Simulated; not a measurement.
Program: an electronic-structure code.

The input (input.yaml):

```yaml
crystal:
  periodic: [false, false, false]
  atoms:
    - { symbol: Si, position_ang: [-0.9569, 0.618, 0.5946] }
    - { symbol: O, position_ang: [0.0195, -0.6239, 1.0866] }
    - { symbol: B, position_ang: [0.6037, -1.1408, -0.1478] }
    - { symbol: S, position_ang: [2.4036, -0.5142, -0.6875] }
    - { symbol: H, position_ang: [-1.6888, 1.2132, 1.7403] }
    - { symbol: H, position_ang: [-0.2134, 1.7462, -0.0509] }
    - { symbol: H, position_ang: [-1.9924, 0.166, -0.3569] }
    - { symbol: H, position_ang: [0.1492, -1.9986, -0.739] }
    - { symbol: H, position_ang: [1.7637, 0.4879, -1.4565] }
magnetization:
  spin_polarized: true
  initial_magnetization: 1
basis:
  gaussian: { orbitals: "6-31G*" }
hamiltonian:
  xc: pbe0
  dispersion: d4
neb:
  order_check: false
  images: 9
  f_tol: 0.05
  max_iterations: 8
  final_atoms:
    - { symbol: Si, position_ang: [-0.9569, 0.618, 0.5946] }
    - { symbol: O, position_ang: [0.0195, -0.6239, 1.0866] }
    - { symbol: B, position_ang: [0.6037, -1.1408, -0.1478] }
    - { symbol: S, position_ang: [2.4036, -0.5142, -0.6875] }
    - { symbol: H, position_ang: [-1.6888, 1.2132, 1.7403] }
    - { symbol: H, position_ang: [-0.2134, 1.7462, -0.0509] }
    - { symbol: H, position_ang: [-1.9924, 0.166, -0.3569] }
    - { symbol: H, position_ang: [3.33567, -1.48172, -0.37197] }
    - { symbol: H, position_ang: [1.7637, 0.4879, -1.4565] }
  initial_path:
    images:
      - { positions_ang: [[-0.9569, 0.618, 0.5946], [0.0195, -0.6239, 1.0866], [0.6037, -1.1408, -0.1478], [2.4036, -0.5142, -0.6875], [-1.6888, 1.2132, 1.7403], [-0.2134, 1.7462, -0.0509], [-1.9924, 0.166, -0.3569], [0.1492, -1.9986, -0.739], [1.7637, 0.4879, -1.4565]] }
      - { positions_ang: [[-0.974358, 0.64203575, 0.60516656], [-0.03182018, -0.62961697, 1.07684306], [0.5335839, -1.14498419, -0.16622194], [2.34542946, -0.5609431, -0.70644267], [-1.6853425, 1.24063254, 1.76124829], [-0.20372483, 1.75620544, -0.02953788], [-2.0230359, 0.23109945, -0.34661213], [0.39601955, -2.0466608, -0.75196139], [1.7314485, 0.46603188, -1.45958189]] }
      - { positions_ang: [[-0.99181601, 0.6660715, 0.61573312], [-0.08314036, -0.63533394, 1.06708611], [0.46346781, -1.14916837, -0.18464389], [2.28725892, -0.6076862, -0.72538533], [-1.681885, 1.26806507, 1.78219658], [-0.19404966, 1.76621089, -0.00817577], [-2.05367181, 0.2961989, -0.33632426], [0.6428391, -2.0947216, -0.76492279], [1.69919701, 0.44416375, -1.46266379]] }
      - { positions_ang: [[-1.00927401, 0.69010725, 0.62629968], [-0.13446054, -0.64105091, 1.05732917], [0.39335171, -1.15335256, -0.20306583], [2.22908838, -0.6544293, -0.744328], [-1.6784275, 1.29549761, 1.80314487], [-0.18437449, 1.77621633, 0.01318635], [-2.08430771, 0.36129834, -0.32603639], [0.88965865, -2.14278239, -0.77788418], [1.66694551, 0.42229563, -1.46574568]] }
      - { positions_ang: [[-1.02673202, 0.714143, 0.63686624], [-0.18578071, -0.64676788, 1.04757223], [0.32323561, -1.15753674, -0.22148777], [2.17091785, -0.7011724, -0.76327066], [-1.67497, 1.32293015, 1.82409316], [-0.17469932, 1.78622178, 0.03454847], [-2.11494361, 0.42639779, -0.31574851], [1.1364782, -2.19084319, -0.79084557], [1.63469401, 0.4004275, -1.46882758]] }
      - { positions_ang: [[-1.04419002, 0.73817875, 0.6474328], [-0.23710089, -0.65248485, 1.03781528], [0.25311951, -1.16172093, -0.23990972], [2.11274731, -0.74791551, -0.78221333], [-1.67151251, 1.35036268, 1.84504145], [-0.16502415, 1.79622722, 0.05591059], [-2.14557951, 0.49149724, -0.30546064], [1.38329775, -2.23890399, -0.80380697], [1.60244252, 0.37855938, -1.47190947]] }
      - { positions_ang: [[-1.02673202, 0.714143, 0.63686624], [-0.18578071, -0.64676788, 1.04757223], [0.32323561, -1.15753674, -0.22148777], [2.17091785, -0.7011724, -0.76327066], [-1.67497, 1.32293015, 1.82409316], [-0.17469932, 1.78622178, 0.03454847], [-2.11494361, 0.42639779, -0.31574851], [1.7737722, -2.08746719, -0.71743957], [1.63469401, 0.4004275, -1.46882758]] }
      - { positions_ang: [[-1.00927401, 0.69010725, 0.62629968], [-0.13446054, -0.64105091, 1.05732917], [0.39335171, -1.15335256, -0.20306583], [2.22908838, -0.6544293, -0.744328], [-1.6784275, 1.29549761, 1.80314487], [-0.18437449, 1.77621633, 0.01318635], [-2.08430771, 0.36129834, -0.32603639], [2.16424665, -1.93603039, -0.63107218], [1.66694551, 0.42229563, -1.46574568]] }
      - { positions_ang: [[-0.99181601, 0.6660715, 0.61573312], [-0.08314036, -0.63533394, 1.06708611], [0.46346781, -1.14916837, -0.18464389], [2.28725892, -0.6076862, -0.72538533], [-1.681885, 1.26806507, 1.78219658], [-0.19404966, 1.76621089, -0.00817577], [-2.05367181, 0.2961989, -0.33632426], [2.5547211, -1.7845936, -0.54470479], [1.69919701, 0.44416375, -1.46266379]] }
      - { positions_ang: [[-0.974358, 0.64203575, 0.60516656], [-0.03182018, -0.62961697, 1.07684306], [0.5335839, -1.14498419, -0.16622194], [2.34542946, -0.5609431, -0.70644267], [-1.6853425, 1.24063254, 1.76124829], [-0.20372483, 1.75620544, -0.02953788], [-2.0230359, 0.23109945, -0.34661213], [2.94519555, -1.6331568, -0.45833739], [1.7314485, 0.46603188, -1.45958189]] }
      - { positions_ang: [[-0.9569, 0.618, 0.5946], [0.0195, -0.6239, 1.0866], [0.6037, -1.1408, -0.1478], [2.4036, -0.5142, -0.6875], [-1.6888, 1.2132, 1.7403], [-0.2134, 1.7462, -0.0509], [-1.9924, 0.166, -0.3569], [3.33567, -1.48172, -0.37197], [1.7637, 0.4879, -1.4565]] }
```

Run as:

```bash
$ dft run input.yaml --threads 2 --pin off --max-ram 3072MiB --backend cpu --events-out ev --progress --plain --runs-dir out
```

What does the program answer?

The input was rejected before any iteration.

```
Error: a molecule whose nuclei and cores have a total charge of 48 cannot have a net charge of 0 together with 1 unpaired electrons
```

Timing: the PBE0-D4/6-31G* path search behind this (9 atoms in its input) lasted 0.02 s of wall time on 2 threads of Arm Neoverse V2. The host was shared with other jobs. The program was a development build.
